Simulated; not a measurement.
Question: Species: the lawrencium ion Lr71+. Configuration: [Ar] 3d10 4s2 4p2 (the NIST ground configuration). All-electron calculation, scalar-relativistic Kohn-Sham, BLYP, spin-polarised, spherical densities, finite nucleus; open shells are filled with parallel spins first (spin-orbit coupling, left out, can overturn this in heavy ions); Fermi nuclear charge, rms radius 5.95 fm (estimated from 0.836 A^(1/3) + 0.57 fm). Program: a radial shooting solver on a logarithmic mesh with Libxc functionals. Some entries of the table are withheld. Estimate them.

orbital,occ.,eigenvalue (Ry),r(max) (bohr),<r^2> (bohr^2)
1s up,1,-11656.14,0.006492,0.0001868
1s down,1,-11655.87,0.006492,0.0001868
2s up,1,-2561.321,0.04012,0.002737
2s down,1,-2561.167,0.04012,0.002737
2p up,3,-2101.885,0.03561,0.002625
2p down,3,-2101.665,0.03561,0.002625
3s up,1,-910.9376,0.1138,0.01711
3s down,1,-910.6948,0.1138,0.01710
3p up,3,(1),0.1190,0.01906
3p down,3,(2),0.1190,0.01904
3d up,5,-697.9449,0.09745,(3)
3d down,5,-697.6943,0.09745,(4)
4s up,1,-448.6347,0.2397,0.06575
4s down,1,-447.3947,0.2395,0.06570
4p up,2,-401.3787,0.2558,0.07449
4p down,0,-400.1016,0.2556,0.07452

Answer: 
(1) 3p up eigenvalue (Ry): -784.5999
(2) 3p down eigenvalue (Ry): -784.3257
(3) 3d up <r^2> (bohr^2): 0.01581
(4) 3d down <r^2> (bohr^2): 0.01580

The calculation behind this took 0.16 s on one thread (processor not recorded).
